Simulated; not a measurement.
Results of a calculation; reference values are marked as such.
All-electron atom: the rutherfordium ion Rf79+ in [Ar] 3d7 (the NIST ground configuration). Code: a radial shooting solver on a logarithmic mesh with Libxc functionals. Model: scalar-relativistic Kohn-Sham, PBE, spin-polarised, spherical densities, finite nucleus; open shells are filled with parallel spins first (spin-orbit coupling, left out, can overturn this in heavy ions); Fermi nuclear charge, rms radius 5.95 fm (estimated from 0.836 A^(1/3) + 0.57 fm).

Unscreened Slater integrals over Kohn-Sham orbitals (cm^-1). They are taken over the spin-up orbitals. Empty in this configuration: 4s.

\begin{tabular}{lr}
integral & value \\ \hline
F0(3d,3d) & 1759200 \\
F2(3d,3d) & 907350 \\
F4(3d,3d) & 586520 \\
F0(3d,3p) & 1648600 \\
F2(3d,3p) & 791420 \\
G1(3d,3p) & 853610 \\
G3(3d,3p) & 569440 \\
F0(3d,3s) & 1692800 \\
G2(3d,3s) & 728230 \\
F0(3d,4s) & 1055000 \\
G2(3d,4s) & 110400 \\
F0(3p,3p) & 1587900 \\
F2(3p,3p) & 787250 \\
F0(3p,3s) & 1621000 \\
G1(3p,3s) & 1053500 \\
F0(3p,4s) & 1036400 \\
G1(3p,4s) & 113450 \\
F0(3s,3s) & 1660300 \\
F0(3s,4s) & 1046200 \\
G0(3s,4s) & 86257 \\
F0(4s,4s) & 852120 \\
\end{tabular}

Derived for the open shells (J is the average intra-shell exchange parameter used in DFT+U). 3d: Racah B = F2/49 - 5 F4/441 = 11870 cm^-1, C = 35 F4/441 = 46550 cm^-1, C/B = 3.92, F4/F2 = 0.646, J = (F2 + F4)/14 = 106700 cm^-1.

The run behind this took 0.16 s of wall time on one thread (processor not recorded).
